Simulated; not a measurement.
The gradient vanishes at this geometry of H3Sb (charge +1), which has point group C2v and was reached from a start meant as [stibine]+.

```xyz
4

Sb     0.6531     0.1349     0.2173
H     -1.6556    -0.0973    -0.2133
H     -1.3737    -0.5275    -0.7933
H      2.3762     0.4899     0.7893
```
Charge +1, spin multiplicity 4.

Task: A frequency calculation with PBE0/def2-TZVP with def2 ECPs, unrestricted as run follows. What does it show?

Result: Minimum, but no longer the stibine cation: two Sb–H bonds have broken and an H–H bond has formed, leaving a complex of SbH⁺ with H2. Modes (cm⁻¹): 350, 361, 530, 625, 1054, 3978. At this level the state lies 220.0 kJ/mol above the end found at multiplicity 2, the intact C3v pyramid. At this point <S²> = 3.76.  Spin–orbit coupling is left out, which matters for heavy atoms.
